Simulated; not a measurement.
Neutral lanthanum, 57 electrons, occupied as [Kr] 4d10 5s2 5p5.75 5d1.25 6s2 (fractional occupations, a model configuration). Calculated with a radial shooting solver on a logarithmic mesh with Libxc functionals: scalar-relativistic Kohn-Sham, LDA (Slater exchange, Perdew-Zunger correlation), spin-unpolarised, spherical densities, finite nucleus; Fermi nuclear charge, rms radius 4.855 fm.

Normalised radial functions P(r) = r R(r), r in bohr:

```
   r/bohr * 4p, o 6s, + 7s (the largest magnitude, 1.38, reaches the edge; | marks zero, & curves that meet)
 0.001256                             &
 0.001771                             &
 0.002518                             &
 0.003581                             &o
 0.005051                             +&
 0.007182                             +&
  0.01021                             +o*
   0.0144                             +o *
  0.02048                             +o   *
  0.02912                             &      *
  0.04108                            o+         *
  0.05841                            o+         *
   0.0824                            o+      *
   0.1172                           * &
   0.1666                *            |+o
    0.235              *              |+o
   0.3341                            *&
   0.4751                          o +|                   *
   0.6702                           o +                          *
   0.9529                             |+  o            *
    1.355                             |+   &
    1.911                            o+*
    2.718                     o     + *
    3.864                  o        + *
    5.451                     o       *+
    7.751                          o  *   +
    11.02                            o*     +
    15.55                             &    +
     22.1                             &  +
    31.43                             &+
    44.34                             &
```

4p: eigenvalue -200.32 eV, 2 radial nodes at r = 0.110, 0.338 bohr, <r> = 0.694 bohr, 90 % of the charge inside 1.01 bohr. 6s: eigenvalue -3.889 eV, 5 radial nodes at r = 0.0309, 0.122, 0.321, 0.752, 1.85 bohr, <r> = 4.33 bohr, 90 % of the charge inside 6.35 bohr. 7s (empty): eigenvalue -0.084 eV, 6 radial nodes at r = 0.0309, 0.122, 0.321, 0.750, 1.82, 5.20 bohr, <r> = 14.9 bohr, 90 % of the charge inside 23.9 bohr.

Time and hardware: the calculation behind this took 0.12 s (wall time) on one thread (processor not recorded).
